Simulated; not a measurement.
Ta4+, configuration [Xe] 4f14 6d1 (not the ground configuration). Method: Dirac Kohn-Sham, PBE, spin-unpolarised, spherical densities, point nucleus; open shells fill j = l - 1/2 first; computed with a radial shooting solver on a logarithmic mesh with Libxc functionals.

Unscreened Slater integrals over Kohn-Sham orbitals (eV). Large and small components are both included. Empty in this configuration: 5d3/2.

| integral | value |
|---|---|
| F0(6d3/2,6d3/2) | 6.3935 |
| F2(6d3/2,6d3/2) | 3.4757 |
| F0(6d3/2,4f7/2) | 8.7463 |
| F2(6d3/2,4f7/2) | 1.0557 |
| G3(6d3/2,4f7/2) | 0.32431 |
| G5(6d3/2,4f7/2) | 0.26177 |
| F0(6d3/2,4f5/2) | 8.7535 |
| F2(6d3/2,4f5/2) | 1.0404 |
| G1(6d3/2,4f5/2) | 0.32817 |
| G3(6d3/2,4f5/2) | 0.31803 |
| F0(6d3/2,5p3/2) | 8.2757 |
| F2(6d3/2,5p3/2) | 1.9602 |
| G1(6d3/2,5p3/2) | 1.1043 |
| G3(6d3/2,5p3/2) | 0.80276 |
| F0(6d3/2,5d3/2) | 7.9829 |
| F2(6d3/2,5d3/2) | 2.3164 |
| G0(6d3/2,5d3/2) | 0.56947 |
| G2(6d3/2,5d3/2) | 0.76645 |
| F0(4f7/2,4f7/2) | 39.471 |
| F2(4f7/2,4f7/2) | 18.927 |
| F4(4f7/2,4f7/2) | 11.908 |
| F6(4f7/2,4f7/2) | 8.5757 |
| F0(4f7/2,4f5/2) | 39.769 |
| F2(4f7/2,4f5/2) | 19.076 |
| F4(4f7/2,4f5/2) | 12.003 |
| G2(4f7/2,4f5/2) | 19.007 |
| G4(4f7/2,4f5/2) | 11.961 |
| G6(4f7/2,4f5/2) | 8.6155 |
| F0(4f7/2,5p3/2) | 23.342 |
| F2(4f7/2,5p3/2) | 7.5489 |
| G2(4f7/2,5p3/2) | 3.4169 |
| G4(4f7/2,5p3/2) | 2.7439 |
| F0(4f7/2,5d3/2) | 18.782 |
| F2(4f7/2,5d3/2) | 4.8133 |
| G3(4f7/2,5d3/2) | 1.7448 |
| G5(4f7/2,5d3/2) | 1.3533 |
| F0(4f5/2,4f5/2) | 40.074 |
| F2(4f5/2,4f5/2) | 19.231 |
| F4(4f5/2,4f5/2) | 12.103 |
| F0(4f5/2,5p3/2) | 23.402 |
| F2(4f5/2,5p3/2) | 7.4685 |
| G2(4f5/2,5p3/2) | 3.3118 |
| G4(4f5/2,5p3/2) | 2.6722 |
| F0(4f5/2,5d3/2) | 18.815 |
| F2(4f5/2,5d3/2) | 4.7459 |
| G1(4f5/2,5d3/2) | 1.9579 |
| G3(4f5/2,5d3/2) | 1.6933 |
| F0(5p3/2,5p3/2) | 19.191 |
| F2(5p3/2,5p3/2) | 10.414 |
| F0(5p3/2,5d3/2) | 16.544 |
| F2(5p3/2,5d3/2) | 8.4416 |
| G1(5p3/2,5d3/2) | 10.315 |
| G3(5p3/2,5d3/2) | 6.4177 |
| F0(5d3/2,5d3/2) | 14.839 |
| F2(5d3/2,5d3/2) | 7.8879 |

Cost: the run behind this took 0.23 s of wall time on one thread of Intel Xeon Platinum 8375C. The host was shared with other jobs, which can slow a run.
